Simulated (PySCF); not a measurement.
C₄H₁₁PSi.
SMILES: `C[SiH2]P1C[C@@H]1C`

A linear-response calculation (PySCF, def2-SVPD basis, gas phase, vertical, core orbitals frozen in the response) gave these numbers; the functional is withheld.

Orbital energies (eV): HOMO-3 -10.69, HOMO-2 -9.51, HOMO-1 -8.60, HOMO -8.15, LUMO 0.95, LUMO+1 0.96, LUMO+2 1.47.

```
state  E (eV)       f  main configurations (H = HOMO, L = LUMO)
   S1    5.44  0.0066                    H→L+1 (70%), H→L (24%)
   S2    6.19   0.027       H→L (50%), H-1→L (15%), H→L+1 (13%)
   S3    6.38  0.0074                H-1→L (51%), H-1→L+1 (22%)
   S4    6.55   0.172     H-1→L+1 (45%), H→L (14%), H-1→L (14%)
   S5    6.92   0.151                  H→L+2 (61%), H→L+4 (18%)
   S6    7.15   0.037  H-2→L+1 (66%), H-1→L+2 (15%), H-2→L (9%)
```

Triplets, Tamm–Dancoff:

| state | E (eV) | λ (nm) | main configurations (H = HOMO, L = LUMO) |
| --- | --- | --- | --- |
| T1 | 4.82 | 257.4 | H→L+1 (70%), H→L (16%) |
| T2 | 5.02 | 246.7 | H-1→L+1 (59%), H-1→L (20%) |
| T3 | 5.27 | 235.4 | H→L (52%), H→L+1 (15%) |
| T4 | 6.03 | 205.6 | H-1→L (35%), H-2→L+1 (20%), H-1→L+1 (12%) |

Vertical ionisation energy by ΔSCF with the same functional: 8.80 eV. Mean static polarisability: 104.1 au.

Task: Which of these was used?
A. CAM-B3LYP
B. HF
C. B3LYP
D. PBE

Result: A. CAM-B3LYP is range-separated, 19% exact exchange at short range and 65% at long range (ω = 0.33 bohr⁻¹). In this run −ε(HOMO) = 8.15 eV differs from the ΔSCF value by -0.65 eV, and S1 differs from the orbital gap of 9.10 eV by -3.65 eV. The ratio −ε(HOMO)/IP is 0.93. Usual ranges for neutral molecules in this basis: 0.85 to 0.93 with CAM-B3LYP, 0.5 to 0.7 with PBE, 0.67 to 0.83 with B3LYP; Hartree–Fock can't fall below 1, since the ion's relaxation only lowers the ΔSCF value. The other options: PBE, a GGA without exact exchange; HF, time-dependent Hartree–Fock, 100% exact exchange; B3LYP, a global hybrid with 20% exact exchange.

The calculation used TDDFT CAM-B3LYP/def2-SVPD, vertical, gas phase, core orbitals frozen in the response in PySCF 2.14.0, density-fitted response routines. Geometry: PBE0-D3(BJ)/def2-SVP, one conformer, isolated molecule.

Hardware: an Intel Xeon 6975P-C with one thread, on a shared host. Cost: 1.8 min of wall time, 1.0 GiB resident at most.

Without π bonds the low states are Rydberg-like; a valence basis with one diffuse set may place them up to an eV too high.
